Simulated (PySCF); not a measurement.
Static polarisabilities and like-pair C6 coefficients by linear response at wB97X-D/def2-SVPD (PySCF, frozen core in the response, non-relativistic, gas phase), PBE0-D3(BJ)/def2-SVP geometries, one conformer each; atomic units unless stated.

```
label                   species      α    C6
    P      `C=C(C)[C@@H]1BCCC1`   95.9  3774
    Q         `O=COc1ccc(O)cc1`   93.1  3370
    R  `C[N+]([BH3-])(C)CC(F)F`   77.0  2770
    S              `Cc1ccpcc1C`  107.6  4079
    T      `COC1=CC(=O)C=CC1=O`   96.3  3444
```

Estimate the unlike-pair coefficients by the rule C6(AB) = 2·C6(AA)·C6(BB) / [C6(AA)·αB/αA + C6(BB)·αA/αB], and compare with the geometric mean, for PQ, PR, PS, PT, QR, QT, RT and ST.

```json
{"pair": "PQ", "combination rule": "3565", "geometric mean": "3566", "ratio": "1.000"}
{"pair": "PR", "combination rule": "3227", "geometric mean": "3233", "ratio": "0.998"}
{"pair": "PS", "combination rule": "3912", "geometric mean": "3924", "ratio": "0.997"}
{"pair": "PT", "combination rule": "3601", "geometric mean": "3605", "ratio": "0.999"}
{"pair": "QR", "combination rule": "3042", "geometric mean": "3055", "ratio": "0.996"}
{"pair": "QT", "combination rule": "3406", "geometric mean": "3406", "ratio": "1.000"}
{"pair": "RT", "combination rule": "3068", "geometric mean": "3088", "ratio": "0.993"}
{"pair": "ST", "combination rule": "3747", "geometric mean": "3748", "ratio": "1.000"}
```

The rule is exact for one-pole polarisabilities and never exceeds the geometric mean; the two meet where both partners have the same effective excitation energy. These unlike-pair values are estimates, not computed integrals.

Run times: 5 timed runs behind this (TDDFT wB97X-D/def2-SVPD; inputs of 16 to 21 atoms) took 54 s to 15 min of wall time each (median 84 s), on one thread of various Arm Neoverse and Intel Xeon processors (where recorded). Some hosts were shared with other jobs, which can slow a run.
